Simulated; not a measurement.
Ideal-gas functions of FH3NOSi, SMILES `[NH][SiH](O)F` radical at 400 K and 1 bar, from a frequency run at PBE0-D4/def2-TZVP.

Molar mass 80.11 g/mol, point group C1 (symmetry number 1), electronic degeneracy 2, moments of inertia 70.704, 75.596, 124.592 u Å². Harmonic wavenumbers (cm⁻¹, unscaled): 75, 228, 285, 361, 364, 722, 770, 810, 833, 893, 925, 982, 2285, 3518, 3910.

Use S(trans) = R[1.5 ln M + 2.5 ln T − 1.1517]; rotational temperatures θ = 24.2544 K / I; S(rot) = R[ln(√π/σ · √(T³/θAθBθC)) + 1.5]; for each mode x = 1.438777 ν̃/T, S = R[x/(eˣ − 1) − ln(1 − e⁻ˣ)] and H = RT x/(eˣ − 1); 1 cm⁻¹ = 0.0119627 kJ/mol; R = 8.31446 J/(mol·K).

Q: By hand: the entropy, in J/(mol·K).

A: Translation 169.6. Rotation: θ = 0.343, 0.3208, 0.1947 K, giving 107.9. Vibration, mode by mode: 19.23, 10.19, 8.46, 6.70, 6.64, 2.38, 2.08, 1.85, 1.74, 1.46, 1.33, 1.13, 0.02, 0.00, 0.00, in all 63.2. Electronic 5.8. Sum 346.5 J/(mol·K).

Q: By hand: H − E and G − E in kJ/mol, counted from the electronic energy.

A: Zero-point energy ½ × 16961 × 0.0119627 = 101.4; thermal vibration 13.8; translation, rotation and pV give 4 RT = 13.3. H − E = 128.5 kJ/mol, and G − E = 128.5 − 400 × 346.5/1000 = -10.1 kJ/mol.

Vibration gives 18 % of the entropy, 19.2 J/(mol·K) of it from the mode under 150 cm⁻¹: soft modes count most, and the harmonic formula is weakest for them. The sum counts one conformer and one mirror image; others add a mixing term.

Wall times of runs on this molecule (7 atoms): PBE0-D4/def2-TZVP relaxation, 3.2 min; PBE0-D4/def2-TZVP vibrational analysis, 3.2 min. They ran on 2 threads (processor not recorded). The program was a development build.
